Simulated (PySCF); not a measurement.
Al(H)(F)2(SH2) (AlF₂H₃S), SMILES S.[AlH]([F])[F] (of its parts, which are bonded in the computed structure), neutral, multiplicity 1. Geometry optimised at TPSSh-D3(BJ)/def2-SVP.

Method: TPSSh-D3(BJ)/def2-SVP (PySCF).

Harmonic wavenumbers (cm⁻¹): 92, 121, 153, 246, 251, 423, 444, 583, 671, 758, 900, 1193, 2019, 2678, 2699. Rotational constants (GHz): 5.269, 2.835, 2.117; symmetry number 1.

Work out the zero-point energy and the ideal-gas rigid-rotor harmonic-oscillator thermochemistry at 298.15 K and 1 atm.

ZPE = ½ Σ hcν = ½ × 13231 cm⁻¹ = 79.14 kJ/mol. H − E(el) = 99.75 kJ/mol. Entropy in J/(mol K): translation 166.19, rotation 111.80, vibration 65.97, total 343.96. G − E(el) = -2.80 kJ/mol. Cp = 98.15 J/(mol K). Modes under 150 cm⁻¹ make the vibrational entropy uncertain.
